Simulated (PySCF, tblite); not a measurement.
Isomers of C6H8F3PS. Calculated harmonic vibrations of the isolated species, GFN2-xTB (tblite), most abundant isotopes, no scaling. Against measured fundamentals such values can be off by several per cent, at times by over 20. One conformer each.

Electronic energies: PBE0/pcSseg-1 single points on the GFN2-xTB geometries (PySCF, gas phase).

| SMILES | electronic energy, lowest = 0 (kJ/mol) |
| --- | --- |
| C[P@]1(=S)CC=C(C(F)(F)F)C1 | 0.0 |
| C[P@](=S)(C(F)=C(F)F)C1CC1 | 230.3 |
| C=C[P@](=S)(C1CC1)C(F)(F)F | 175.4 |

Problem. How do GFN2-xTB zero-point energies change the relative energies?

Solution. 
```tsv
SMILES	ZPE (kJ/mol)	of it from modes above 1550 cm⁻¹	electronic (kJ/mol)	with ZPE, lowest = 0 (kJ/mol)	lowest mode (cm⁻¹)	rings
C[P@]1(=S)CC=C(C(F)(F)F)C1	337.1	153.1	0.0	0.0	25	1
C=C[P@](=S)(C1CC1)C(F)(F)F	335.9	157.0	175.4	174.2	34	1
C[P@](=S)(C(F)=C(F)F)C1CC1	336.5	156.2	230.3	229.7	23	1
```

The zero-point energies span 1.2 kJ/mol, from `C=C[P@](=S)(C1CC1)C(F)(F)F` to `C[P@]1(=S)CC=C(C(F)(F)F)C1`. The order is unchanged.

Problem. And how do the electronic energies of GFN2-xTB itself compare?

Solution. `C[P@]1(=S)CC=C(C(F)(F)F)C1` 0.0; `C=C[P@](=S)(C1CC1)C(F)(F)F` 148.4; `C[P@](=S)(C(F)=C(F)F)C1CC1` 160.6 kJ/mol, lowest = 0. Against the energies above, taken from the same isomer `C[P@]1(=S)CC=C(C(F)(F)F)C1`, the largest difference is 69.7 kJ/mol.

Wall-clock times with 19 atoms in the input, where recorded: PBE0/pcSseg-1 NMR shielding in PySCF (3 runs), 79 s to 2.5 min each. They ran on one thread of Arm Neoverse V1 (where recorded). The times give a sense of scale. Some hosts were shared with other jobs.
